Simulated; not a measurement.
Q: The mean radii <r> (bohr) of the occupied orbitals of an atom or ion are listed with their occupations. Calculated with a radial shooting solver on a logarithmic mesh with Libxc functionals: scalar-relativistic Kohn-Sham, r2SCAN, spin-polarised, spherical densities, finite nucleus; meta-GGA in the generalised Kohn-Sham scheme; Fermi nuclear charge, rms radius of each element as measured or else 0.836 A^(1/3) + 0.57 fm.

orbital  occ.      <r>
1s up       1  0.01066
1s down     1  0.01066
2s up       1  0.04376
2s down     1  0.04381
2p up       2  0.04256

Name the element and its charge. Open shells, if any, are filled with parallel spins first.

A: Z = 107, bohrium, charge +101: Bh101+ in [He] 2s2 2p2. The 1s radius gives Z: for a bare nucleus <r> = (2 gamma + 1)/(2Z) with gamma = sqrt(1 - (Z/c)^2), 0.01051 bohr for Z = 107, and screening makes it slightly larger (0.01066 here). The occupations add up to 6, and the charge is Z minus that.

The calculation behind this took 0.1 s of wall time on one thread (processor not recorded).
